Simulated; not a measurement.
Reaction (β-hydride elimination): `C[NH][AlH][Cl]` → `[AlH2][Cl]` + `C=N`

Calculated with an electronic-structure code (gas phase, PBE0-D4/def2-TZVP geometries, no zero-point term in ΔE). CBS: MP2 limit from def2 TZ/QZ plus the TZ coupled-cluster correction, frozen cores. This one scheme is used for every species. DFT in def2-TZVPP. Each species was taken in one conformer, which may not be the lowest.

```tsv
level	ΔE (eV)
B97M-V	2.24
PBE0	2.37
r2SCAN0	2.48
HF/def2-TZVPP	2.03
```

Q: What does CCSD(T)/CBS give? (An estimate is asked.)

A: the program gave: +2.32 eV. The listed levels differ from it by -0.08, 0.05, 0.16, -0.29 eV.

Q: What do rigid-rotor, harmonic-oscillator terms from PBE0-D4/def2-TZVP frequencies (298.15 K, 1 bar) make of the CCSD(T)/CBS value? (Estimate.)

A: the program gave: ΔZPE = -0.23 eV, ΔH = +2.12 eV, ΔS = 152 J/(mol·K), ΔG = +1.65 eV.

Largest T1 diagnostic among the species: 0.012.

At CCSD(T), def2-SVP lies −0.15 eV from the extrapolated value and def2-TZVPP −0.06 eV. Leaving LDA and LC-ωPBE aside and taking each functional with its dispersion term where it has one, the values, not all of them listed here, spread over 0.37 eV, from BLYP-D4 to r2SCAN0-D4. LDA lies +0.51 eV from PBE without D4. The D4 term adds +0.13 eV with B3LYP and +0.07 eV with PBE0; it sums over pairs of atoms, weighted by their polarisabilities, and B3LYP, whose exchange is more repulsive, gets the larger term.

B3LYP here is the variant with VWN-RPA as its local correlation; programs differ in this.

CCSD(T)/CBS has its own doubt, a few kJ/mol and more with outer-core shells, so smaller differences from it don't rank the levels.

Wall times of runs on species here (4 to 9 atoms): LC-wPBE/def2-TZVPP single point, 0.55 s on 4 threads; BLYP-D4/def2-TZVPP single point (3 runs), 0.4 to 4.4 s each on 2 to 4 threads; CCSD(T)/def2-TZVPP single point (3 runs), 0.85 s to 2.3 min each on 2 to 4 threads; PBE0-D4/def2-TZVP vibrational analysis (3 runs), 2.9 s to 4.2 min each on 2 to 4 threads. The processor was Arm Neoverse V1 (where recorded). Some hosts were shared with other jobs. The program was a development build.
